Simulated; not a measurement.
Consider the formal exchange of groups at a C–C bond: `C[CH]1[GeH2][B]1F` + `C[CH2][InH2]` → `C[CH](C)[InH2]` + `F[B]1[CH2][GeH2]1`.

Gas-phase electronic energies from the program, PBE0-D4/def2-TZVP geometries. CBS: MP2 limit from def2 TZ/QZ plus the TZ coupled-cluster correction, frozen cores. DFT in def2-TZVPP. Elements past krypton have def2 core potentials. For Ge, In outer-core shells are correlated without core-valence functions, which leaves a few kJ/mol of doubt a bond. Scalar relativity is left out up to krypton.

`C[CH]1[GeH2][B]1F`:

Z-matrix (Å, degrees):
```
C
C 1 1.506
H 1 1.095 2 110.5
H 1 1.091 2 111.6 3 119.4
H 1 1.093 2 111.7 3 -119.5
Ge 2 2.202 1 136.5 3 178.3
B 2 1.487 1 125.9 3 -97.0
H 2 1.091 1 114.5 3 64.3
H 6 1.531 2 101.5 1 -113.2
H 6 1.540 2 121.6 1 9.3
F 7 1.320 2 133.7 1 12.9
```

`C[CH2][InH2]`:

```xyz
10

C     1.192   -0.558    0.415
C     0.019    0.399    0.581
In   -1.463    0.339   -0.997
H     1.902   -0.479    1.245
H     1.748   -0.363   -0.506
H     0.863   -1.600    0.370
H     0.365    1.436    0.649
H    -0.512    0.210    1.520
H    -2.854    1.369   -0.948
H    -1.262   -0.754   -2.328
```

`C[CH](C)[InH2]`:

Cartesian coordinates in Å:
```
C -0.066 -1.418 0.440
C -0.139 -0.168 -0.427
C 1.251 0.403 -0.681
In -1.417 1.339 0.495
H 0.595 -2.170 -0.012
H 0.339 -1.198 1.433
H -1.042 -1.891 0.580
H -0.594 -0.428 -1.388
H 1.733 0.725 0.248
H 1.236 1.261 -1.360
H 1.907 -0.352 -1.133
H -2.802 2.021 -0.289
H -1.001 1.876 2.094
```

`F[B]1[CH2][GeH2]1`:

Cartesian coordinates in Å:
```
F -0.214 -2.035 -1.289
B 0.168 -0.920 -0.708
C -0.188 0.521 -0.835
Ge 0.282 -0.184 1.139
H 0.596 1.276 -0.805
H -1.101 0.880 -1.306
H 1.300 0.845 1.635
H -0.843 -0.383 2.168
```

**Question.** Is it downhill or uphill in electronic energy at CCSD(T)/CBS, and by how much? (Estimate.)

**Answer.** The calculation gave: Uphill: ΔE = +4.9 kJ/mol.

**Question.** What do these levels give: revPBE-D4, r2SCAN-D4, r2SCANh-D4, PBE-QIDH, revPBE, r2SCAN0, BHLYP, MP2/def2-SVP, CCSD(T)/def2-SVP, HF/def2-TZVPP, CCSD/def2-TZVPP, MP2/CBS(def2)? (Estimate.)

**Answer.** Computed: revPBE-D4 8.4, r2SCAN-D4 8.1, r2SCANh-D4 8.0, PBE-QIDH 7.9, revPBE 13.1, r2SCAN0 8.1, BHLYP 10.4, MP2/def2-SVP 9.3, CCSD(T)/def2-SVP 8.7, HF/def2-TZVPP 9.8, CCSD/def2-TZVPP 6.3, MP2/CBS(def2) 4.9 kJ/mol.

Largest T1 diagnostic among the species: 0.013.

Leaving LDA and LC-ωPBE aside and taking each functional with its dispersion term where it has one, the values, not all of them listed here, spread over 3.8 kJ/mol, from ωB97X-V to BLYP-D4. LDA lies −4.0 kJ/mol from PBE without D4. From BLYP to BHLYP (50 % exact exchange), in def2-TZVPP and without D4, ΔE moves by −3.3 kJ/mol.

Wall times of runs on species here (8 to 13 atoms): revPBE-D4/def2-TZVPP single point (4 runs), 1 to 4.9 s each; PBE-D4/def2-TZVPP single point (4 runs), 1.3 to 6 s each; PBE0-D4/def2-TZVPP single point (4 runs), 1.6 to 7 s each; CCSD(T)/def2-SVP single point (4 runs), 3.4 to 16 s each; PBE0-D4/def2-TZVP relaxation (4 runs), 17 s to 1.8 min each; PBE0-D4/def2-TZVP vibrational analysis (4 runs), 78 s to 10 min each. They ran on 2 to 4 threads of AMD EPYC 9R45 or Arm Neoverse V2 (where recorded). Some hosts were shared, and the program was a development build.
